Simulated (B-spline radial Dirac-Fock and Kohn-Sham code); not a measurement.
# Conversion-electron coefficients: Md, 100 keV

Z = 101 (mendelevium), transition energy 100 keV. The computed values come from a radial finite-basis atomic code: a Dirac-Hartree-Slater potential of the neutral atom with a Latter tail (no hole, which puts coefficients of high multipoles low close above an edge), finite nucleus with surface currents. The K shell is not open to conversion at this energy. Subshells that would emit electrons below 1 keV are left out.

Input of the calculation (task.json; shells as n, l, electrons):

```json
{"items": [{
  "Z": 101,
  "q": 0,
  "cfg": [[1, 0, 2], [2, 0, 2], [2, 1, 6], [3, 0, 2], [3, 1, 6], [3, 2, 10], [4, 0, 2], [4, 1, 6], [4, 2, 10], [4, 3, 14], [5, 0, 2], [5, 1, 6], [5, 2, 10], [5, 3, 13], [6, 0, 2], [6, 1, 6], [7, 0, 2]],
  "A": 258,
  "rrms": 5.8921,
  "do": "conversion",
  "gamma": [100],
  "edges": {"L1": 28437.21, "L2": 27598.54, "L3": 21384.14, "M1": 7411.95, "M2": 7010.18, "M3": 5539.54, "M4": 4897.56, "M5": 4616.05, "N1": 1997.14, "N2": 1806.61, "N3": 1403.39, "N4": 1099.73, "N5": 1028.1, "N6": 626.54, "N7": 606.32, "O1": 463.79, "O2": 383.57, "O3": 277.52, "O4": 159.09, "O5": 143.33, "P1": 66.32}
}]}
```

Launch: `python xray2_run.py task.json out`

```
subshell  electron energy (keV)        E1      E2    M3     M4      M5
      L1                  71.56    0.0492   0.809   663   4430   29100
      L2                  72.40    0.0407    13.0  84.6    670    5130
      L3                  78.62    0.0314    7.44  1370  25500  343000
      M1                  92.59    0.0119   0.269   237   2080   18300
      M2                  92.99   0.00932    3.63  32.9    321    3060
      M3                  94.46   0.00778    2.22   465  10300  169000
      M4                  95.10  0.000811  0.0378  7.97    222    4570
      M5                  95.38  0.000853  0.0163  6.83    937   37300
   total                            0.163    29.7  3170  50200  710000
```

Q: For a pure M4 transition, what fraction of decays emits a photon?

A: 1/(1 + α) = 1.99e-05 with the total α = 50200; the total includes the outer subshells that are not listed.
